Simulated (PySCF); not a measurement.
Compound: 3-methylbenzaldehyde, C8H8O.
Geometry (GFN2-xTB, Å), atoms numbered from 1 in this order:
```
atom  x, y, z in Å
C1    -2.3242   -1.0133   -0.0348
C2    -1.0484   -0.2280   -0.0535
C3    -1.0611    1.1335   -0.3438
C4     0.1129    1.8683   -0.3796
C5     1.3221    1.2529   -0.1239
C6     1.3561   -0.1113    0.1671
C7     2.6365   -0.7713    0.4405
O8     3.7148   -0.2336    0.4422
C9     0.1689   -0.8407    0.1990
H10   -2.2309   -1.8942    0.5956
H11   -3.1472   -0.4028    0.3294
H12   -2.5737   -1.3437   -1.0437
H13   -2.0049    1.6219   -0.5411
H14    0.0784    2.9236   -0.6058
H15    2.2503    1.8034   -0.1413
H16    2.5418   -1.8555    0.6567
H17    0.2016   -1.8974    0.4271
```

The closed-shell SCF was solved with PySCF and density fitting under several settings on one GFN2-xTB geometry (grid level 2 and gas phase unless stated).

```
                                  settings  basis functions  SCF cycles     E (Eh)  HOMO (eV)  LUMO (eV)  dipole (D)
                             PBE0/pcSseg-1              193          15  -384.3931      -7.44      -1.82        3.86
                            PBE0/def2-SVPD              247          14  -384.1794      -7.46      -1.91        3.98
PBE0/6-31G, fitting basis def2-qzvpp-jkfit               97          11  -384.3369      -7.24      -1.55        3.95
```

Task: Estimate the rows for these settings: (1) PBE0/6-311G**, IEF-PCM chloroform, level shift 0.3 Eh, fitting basis def2-qzvpp-jkfit; (2) PBE0/def2-SVPD, level shift 0.3 Eh.

Result: 
```tsv
settings	basis functions	SCF cycles	E (Eh)	HOMO (eV)	LUMO (eV)	dipole (D)
PBE0/6-311G**, IEF-PCM chloroform, level shift 0.3 Eh, fitting basis def2-qzvpp-jkfit	210	14	-384.5344	-7.25	-1.72	4.59
PBE0/def2-SVPD, level shift 0.3 Eh	247	14	-384.1794	-7.46	-1.91	3.98
```

Task: Over all rows, what range does the HOMO–LUMO gap span?

Result: From 5.53 eV (PBE0/6-311G**, IEF-PCM chloroform, level shift 0.3 Eh, fitting basis def2-qzvpp-jkfit) to 5.69 eV (PBE0/6-31G, fitting basis def2-qzvpp-jkfit).

Task: And the dipole moment?

Result: From 3.86 D (PBE0/pcSseg-1) to 4.59 D (PBE0/6-311G**, IEF-PCM chloroform, level shift 0.3 Eh, fitting basis def2-qzvpp-jkfit); the largest is 1.19 times the smallest, and the median is 3.98 D.

Task: Compare two rows with the functional PBE0: PBE0/6-31G, fitting basis def2-qzvpp-jkfit and PBE0/pcSseg-1. Which energy is lower, and by how much?

Result: PBE0/pcSseg-1 (193 functions) lies 0.0562 Eh or 35 kcal/mol below PBE0/6-31G, fitting basis def2-qzvpp-jkfit (97 functions).

Cycle counts include a coarse-grid stage where the run had one. All basis functions are spherical, in the Pople sets too. Geometry: GFN2-xTB, one conformer.

Wall-clock times with 17 atoms in the input: PBE0/6-31G NMR shielding, 49 s; PBE0/6-311G** NMR shielding, 2.2 min; PBE0/pcSseg-1 NMR shielding, 2.8 min; TDDFT PBE0/def2-SVPD (2 runs), 3.4 to 3.8 min each. They ran on one thread of Intel Xeon at 2.5 GHz. Each time covers all that its run computed. The hosts were shared with other jobs.
